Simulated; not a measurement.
Q: Rg, configuration [Rn] 5f14 6d10 7s1 (a chosen configuration; the ground configuration is not known). Method: Dirac Kohn-Sham, PBEsol, spin-unpolarised, spherical densities, point nucleus; computed with a radial shooting solver on a logarithmic mesh with Libxc functionals. Some entries of the table are withheld. Estimate them.

orbital,occ.,eigenvalue (hartree),<1/r> (bohr^-1),r(max) (bohr)
1s1/2,2,-6912.652,(1),0.005328
2s1/2,2,-1398.368,49.92,0.03500
2p1/2,2,-1353.645,49.50,0.02306
2p3/2,4,-973.2633,28.44,0.03496
3s1/2,2,-373.0754,17.39,0.1009
3p1/2,2,-353.3529,17.19,0.09214
3p3/2,4,-261.5349,11.57,0.1152
3d3/2,4,-233.8873,11.47,0.08714
3d5/2,6,-218.1180,10.64,0.09278
4s1/2,2,-105.6911,7.359,0.2237
4p1/2,2,-96.47389,7.208,0.2186
4p3/2,4,-70.42030,5.300,0.2610
4d3/2,4,-57.02499,5.133,0.2470
4d5/2,6,-52.80516,4.835,0.2579
4f5/2,6,-35.20861,4.620,0.2110
4f7/2,8,-33.97236,4.509,0.2156
5s1/2,2,-26.95013,3.382,0.4464
5p1/2,2,(2),3.253,0.4520
5p3/2,4,(3),2.514,0.5321
5d3/2,4,-9.96857,2.309,0.5509
5d5/2,6,-8.92278,2.185,0.5736
6s1/2,2,-4.64409,1.484,0.8904
6p1/2,2,-3.24922,1.359,0.9400
5f5/2,6,-2.40106,1.800,0.6215
5f7/2,8,-2.18719,1.753,0.6343
6p3/2,4,-1.76851,1.037,1.140
7s1/2,1,-0.31596,0.5037,2.146
6d3/2,4,-0.30039,0.7433,(4)
6d5/2,6,-0.20015,0.6743,(5)
7p1/2,0,-0.08653,0.3664,2.682

A: 
(1) 1s1/2 <1/r> (bohr^-1): 187.5
(2) 5p1/2 eigenvalue (hartree): -22.94064
(3) 5p3/2 eigenvalue (hartree): -15.53656
(4) 6d3/2 r(max) (bohr): 1.397
(5) 6d5/2 r(max) (bohr): 1.493

The calculation behind this took 0.3 s of wall time on one thread (processor not recorded).
